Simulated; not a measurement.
Saddle point of C4H13SSn, doublet (C₄H₁₂Sn ([CH3][Sn]([CH3])([CH3])[CH3]) + HS → C₄H₁₁Sn ([CH2][Sn]([CH3])([CH3])[CH3]) + H₂S; bonds formed: H1–S7; bonds broken: H1–C2), PBE0-D4/def2-TZVP structure:

```json
{"atom": "H1", "x (Å)": "-1.8652", "y (Å)": "0.3645", "z (Å)": "1.4119"}
{"atom": "C2", "x (Å)": "-0.8320", "y (Å)": "-0.8750", "z (Å)": "1.4206"}
{"atom": "Sn3", "x (Å)": "0.4468", "y (Å)": "-0.1656", "z (Å)": "-0.1375"}
{"atom": "C4", "x (Å)": "-0.7316", "y (Å)": "0.0183", "z (Å)": "-1.9145"}
{"atom": "C5", "x (Å)": "1.2375", "y (Å)": "1.7243", "z (Å)": "0.4773"}
{"atom": "C6", "x (Å)": "2.0225", "y (Å)": "-1.5977", "z (Å)": "-0.4258"}
{"atom": "S7", "x (Å)": "-2.8298", "y (Å)": "1.4365", "z (Å)": "1.3641"}
{"atom": "H8", "x (Å)": "-0.5428", "y (Å)": "-0.7936", "z (Å)": "2.4666"}
{"atom": "H9", "x (Å)": "-1.5422", "y (Å)": "-1.6797", "z (Å)": "1.2407"}
{"atom": "H10", "x (Å)": "-1.1910", "y (Å)": "-0.9383", "z (Å)": "-2.1681"}
{"atom": "H11", "x (Å)": "-1.5156", "y (Å)": "0.7594", "z (Å)": "-1.7546"}
{"atom": "H12", "x (Å)": "-0.1089", "y (Å)": "0.3386", "z (Å)": "-2.7511"}
{"atom": "H13", "x (Å)": "1.9043", "y (Å)": "2.1241", "z (Å)": "-0.2879"}
{"atom": "H14", "x (Å)": "0.4174", "y (Å)": "2.4259", "z (Å)": "0.6337"}
{"atom": "H15", "x (Å)": "1.7973", "y (Å)": "1.6183", "z (Å)": "1.4076"}
{"atom": "H16", "x (Å)": "2.6843", "y (Å)": "-1.2623", "z (Å)": "-1.2258"}
{"atom": "H17", "x (Å)": "2.6048", "y (Å)": "-1.7085", "z (Å)": "0.4895"}
{"atom": "H18", "x (Å)": "1.6052", "y (Å)": "-2.5677", "z (Å)": "-0.6978"}
{"atom": "H19", "x (Å)": "-3.5610", "y (Å)": "0.7783", "z (Å)": "0.4512"}
```

Energies are electronic, without zero-point energy. Barriers and step energies count from the start structure reached by relaxing down the imaginary mode; all methods use the PBE0-D4 structures, on which another method's saddle can fall below an end. Computed with an electronic-structure code (basis: def2-TZVPP, with def2-QZVPP for the basis limit); correlated methods freeze the cores; orbitals are unrestricted. Filled d shells of the heavier atoms are correlated. Core potentials replace the inner electrons of the atoms past krypton. The def2 sets are not built for correlating such inner shells, so the correlated values are less sure here. B3LYP uses VWN-RPA correlation. Extrapolation: Hartree–Fock as exp(−7.88 √X), correlation as X^−2.97.

```json
{"method": "SPW92", "barrier (eV)": "0.242", "step energy (eV)": "0.432"}
{"method": "PBE-D4", "barrier (eV)": "0.420", "step energy (eV)": "0.462"}
{"method": "BLYP-D4", "barrier (eV)": "?", "step energy (eV)": "0.499"}
{"method": "r2SCAN-D4", "barrier (eV)": "?", "step energy (eV)": "0.415"}
{"method": "B97M-V", "barrier (eV)": "?", "step energy (eV)": "0.477"}
{"method": "PBE0-D4", "barrier (eV)": "0.549", "step energy (eV)": "0.497"}
{"method": "B3LYP-D4", "barrier (eV)": "0.599", "step energy (eV)": "0.530"}
{"method": "r2SCAN0-D4", "barrier (eV)": "0.560", "step energy (eV)": "0.462"}
{"method": "BHLYP-D4", "barrier (eV)": "0.746", "step energy (eV)": "0.568"}
{"method": "CAM-B3LYP-D4", "barrier (eV)": "0.685", "step energy (eV)": "0.560"}
{"method": "wB97X-V", "barrier (eV)": "0.697", "step energy (eV)": "0.558"}
{"method": "wB97M-V", "barrier (eV)": "0.716", "step energy (eV)": "0.553"}
{"method": "B2PLYP", "barrier (eV)": "0.694", "step energy (eV)": "0.570"}
{"method": "PBE-QIDH", "barrier (eV)": "0.679", "step energy (eV)": "0.550"}
{"method": "RPA on PBE", "barrier (eV)": "0.821", "step energy (eV)": "0.655"}
{"method": "HF", "barrier (eV)": "1.061", "step energy (eV)": "0.598"}
{"method": "MP2", "barrier (eV)": "0.775", "step energy (eV)": "0.613"}
{"method": "CCSD", "barrier (eV)": "0.804", "step energy (eV)": "0.588"}
{"method": "CCSD(T)", "barrier (eV)": "0.740", "step energy (eV)": "0.576"}
```

(1) Fill in the withheld barriers. (Judge from chemistry; the value comes from the calculation.)

The T1 diagnostic stays at or below 0.013. ⟨S²⟩ of the unrestricted Hartree–Fock references: 0.76 to 0.78 (a pure state has 0.75).

Results:

(1) By the calculation: r2SCAN-D4 0.451; BLYP-D4 0.496; B97M-V 0.589 eV. Each is the energy of the saddle less that of the start structure, by the same method.

For comparison, the barrier by CCSD(T) at an estimated basis limit (MP2 extrapolated from triple and quadruple zeta, plus CCSD(T) − MP2 in triple zeta) is 0.699 eV.

Labels in which every atom is bracketed show which atoms are joined, not bond orders.

For scale, one of the runs: CCSD(T)/def2-TZVPP, 398 basis functions, launched by `dft run in.yaml --threads 4 --pin off --events-out ev --progress --plain --max-ram 66560MiB --backend cuda --devices 0, --max-vram 37GiB`. The run took 2.3 min on 4 CPU threads of an AMD EPYC 7R13 and a share of one NVIDIA H100 (shared host), with 1.8 GiB of host memory at its peak.
